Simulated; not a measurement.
Results of a calculation; reference values are marked as such.
All-electron atom: Es LXXI in [Ar] 3d10 4s1 (the NIST ground configuration).

Code: a radial shooting solver on a logarithmic mesh with Libxc functionals. Model: scalar-relativistic Kohn-Sham, LDA (Slater exchange, VWN5 correlation), spin-polarised, spherical densities, finite nucleus; open shells are filled with parallel spins first (spin-orbit coupling, left out, can overturn this in heavy ions); Fermi nuclear charge, rms radius 5.85 fm (estimated from 0.836 A^(1/3) + 0.57 fm).

Energy parts (hartree):
| part | energy |
|---|---|
| total | -29165.5220 |
| kinetic | 36288.9462 |
| electron-nucleus | -69240.9292 |
| Hartree | 4123.1924 |
| exchange-correlation | -336.7313 |

Orbitals (lengths in bohr, moments of r in powers of bohr; r(max) is where P^2 peaks; r(90%) holds 90 % of the orbital's charge):
orbital  occ.  eigenvalue (hartree)  r(90%)      <r>    r(max)
1s up       1             -5279.868  0.0228  0.01220  0.007071
1s down     1             -5279.773  0.0228  0.01220  0.007071
2s up       1             -1154.527  0.0801  0.05107   0.04295
2s down     1             -1154.471  0.0801  0.05107   0.04295
2p up       3             -966.1372  0.0796  0.04858   0.03750
2p down     3             -966.0859  0.0796  0.04858   0.03750
3s up       1             -416.6184   0.190   0.1299    0.1211
3s down     1             -416.5365   0.190   0.1298    0.1211
3p up       3             -364.3621   0.201   0.1347    0.1251
3p down     3             -364.2697   0.201   0.1346    0.1251
3d up       5             -326.0772   0.188   0.1221    0.1020
3d down     5             -325.9962   0.187   0.1221    0.1020
4s up       1             -208.7799   0.360   0.2545    0.2533
4s down     0             -208.2628   0.360   0.2543    0.2530

The highest occupied level is 4s up at -5681.2 eV. Summed over all electrons, <r^2> = 0.4347 bohr^2, which gives a Langevin (diamagnetic) susceptibility term of -0.344 x 10^-6 cm^3/mol. For comparison, the ionisation energy in NIST's Atomic Spectra Database is 5690 eV (theoretical). In exact Kohn-Sham theory the highest level is minus the ionisation energy, but local and semilocal functionals leave it too shallow, through self-interaction and a potential that decays too fast; potentials with the right tail come closer. The electron density at the nucleus is 1.245e+07 e/bohr^3 (large components only). Spin moment in Bohr magnetons: 1. The spin density at the nucleus is 73085 e/bohr^3 (1s 211, 2s 50, 3s -56, 4s 72880). The density falls to 0.001 e/bohr^3 at r = 0.61 bohr.

Cost: the run behind this took 0.16 s (wall time) on one thread (processor not recorded).
